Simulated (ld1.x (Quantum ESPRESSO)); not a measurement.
# Pseudopotential generation for nickel: TM, PBEsol, scalar-relativistic.

Input for ld1.x (Quantum ESPRESSO) 7.5:

```
&input
   title='Ni', zed=28., rel=1, dft='PBESOL', iswitch=3,
   config='[Ar] 3d8 4s2 4p0',
   nld=3, rlderiv=2.50, eminld=-7.0, emaxld=5.0, deld=0.02
 /
 &inputp
   pseudotype=2, tm=.true., lloc=0,
   nlcc=.true., new_core_ps=.true., rcore=0.55,
   file_pseudopw='Ni.UPF', file_wfcaegen='ae.wfc', file_wfcncgen='nc.wfc', file_beta='beta', file_chi='chi'
 /
3
3P  2  1   6.00   0.00  1.05  1.05  0.0
3D  3  2   8.00   0.00  1.15  1.15  0.0
4S  1  0   2.00   0.00  2.30  2.30  0.0
 &test
   configts(1)='3p6 3d8 4s2 4p0'
 /
```

Command:

```bash
ld1.x < Ni.in > Ni.out
```

Output (shortened: banner, matrices, multipoles, cross overlaps and the repeated all-electron block are left out):

```
Program LD1 v.7.5
     --------------------------- All-electron run ----------------------------

     Ni
     scalar relativistic calculation

     atomic number is 28.00
     dft =PBESOL   lsd =0 sic =0 latt =0  beta=0.20 tr2=1.0E-14
     Exchange-correlation= PBESOL
                           (   1   4  10   8   0   0   0)
     mesh =1195 r(mesh) =  98.77016 a.u. xmin = -7.00 dx = 0.01250
     1 Ry =  13.60569312 eV, c = 137.03599908

     n l     nl                  e(Ry)          e(Ha)          e(eV)
     1 0     1S 1( 2.00)      -603.0081      -301.5041     -8204.3437
     2 0     2S 1( 2.00)       -72.0919       -36.0459      -980.8602
     2 1     2P 1( 6.00)       -62.0452       -31.0226      -844.1684
     3 0     3S 1( 2.00)        -8.1420        -4.0710      -110.7772
     3 1     3P 1( 6.00)        -5.2371        -2.6186       -71.2545
     3 2     3D 1( 8.00)        -0.6542        -0.3271        -8.9004
     4 0     4S 1( 2.00)        -0.4162        -0.2081        -5.6621
     4 1     4P 1( 0.00)        -0.0876        -0.0438        -1.1922

     final scf error:  5.1E-15 reached in  39 iterations

     Etot =   -3038.473244 Ry,   -1519.236622 Ha,  -41340.534517 eV

     Ekin =    3080.334450 Ry,    1540.167225 Ha,   41910.085242 eV
     Encl =   -7295.645835 Ry,   -3647.822917 Ha,  -99262.318363 eV
     Eh   =    1300.641018 Ry,     650.320509 Ha,   17696.122551 eV
     Exc  =    -123.802877 Ry,     -61.901438 Ha,   -1684.423945 eV

     normalization and overlap integrals

     s(1S/1S) =  1.000000  <r> =   0.0541  <r2> =    0.0039  r(max) =   0.0353
     s(2S/2S) =  1.000000  <r> =   0.2451  <r2> =    0.0709  r(max) =   0.2055
     s(2P/2P) =  1.000000  <r> =   0.2154  <r2> =    0.0570  r(max) =   0.1641
     s(3S/3S) =  1.000000  <r> =   0.7406  <r2> =    0.6339  r(max) =   0.6410
     s(3P/3P) =  1.000000  <r> =   0.7790  <r2> =    0.7171  r(max) =   0.6491
     s(3D/3D) =  1.000000  <r> =   1.0113  <r2> =    1.3894  r(max) =   0.6252
     s(4S/4S) =  1.000000  <r> =   2.7945  <r2> =    9.1358  r(max) =   2.2374
     s(4P/4P) =  1.000000  <r> =   4.3319  <r2> =   22.9842  r(max) =   3.1355

     ------------------------ End of All-electron run ------------------------

     --------------------- Generating NC pseudopotential ---------------------

      Generating local pot.: lloc=0, matching radius rcloc =   2.3000

      Computing core charge for nlcc:

       r > 0.55 : true rho core
      Core charge pseudized with two Bessel functions
      Integrated core pseudo-charge :   3.43

      Wfc   3P  rcut= 1.044  Using Troullier-Martins method

      Wfc   3D  rcut= 1.153  Using Troullier-Martins method

     ------------------- End of pseudopotential generation -------------------

     Computing logarithmic derivative in   2.48821
     Computing logarithmic derivative in   2.48821
     Computing the partial wave expansion
       no projector for channel:   0
     R is outside the sphere for l=    1 j= 0.00
     R is outside the sphere for l=    2 j= 0.00

     ---------------------- Testing the pseudopotential ----------------------

     Ni
     scalar relativistic calculation

     atomic number is 28.00   valence charge is 16.00
     dft =PBESOL   lsd =0 sic =0 latt =0  beta=0.20 tr2=1.0E-14
     mesh =1195 r(mesh) =  98.77016 xmin = -7.00 dx = 0.01250

     n l     nl             e AE (Ry)        e PS (Ry)    De AE-PS (Ry)
     2 1     3P   1( 6.00)       -5.23711       -5.23715        0.00004
     3 2     3D   1( 8.00)       -0.65417       -0.65418        0.00001
     1 0     4S   1( 2.00)       -0.41616       -0.41616        0.00000
     3 1     4P   1( 0.00)       -0.08762       -0.05159       -0.03603  !

     eps = 7.8E-15  iter =  9

     Etot =   -3038.473244 Ry,   -1519.236622 Ha,  -41340.534517 eV
     Etotps =  -260.242083 Ry,    -130.121041 Ha,   -3540.773918 eV

     Ekin =     178.117711 Ry,      89.058856 Ha,    2423.414917 eV
     Encl =    -390.257282 Ry,    -195.128641 Ha,   -5309.720823 eV
     Ehrt =     222.878536 Ry,     111.439268 Ha,    3032.416962 eV
     Ecxc =     -37.655911 Ry,     -18.827956 Ha,    -512.334776 eV
     (Ecc =      -6.325360 Ry,      -3.162680 Ha,     -86.060905 eV)
     Epseu=    -233.325136 Ry,    -116.662568 Ha,   -3174.550197 eV

     ---------------------- End of pseudopotential test ----------------------
```

Generation and configuration tests took about 1.6 s on one core of a shared server CPU.
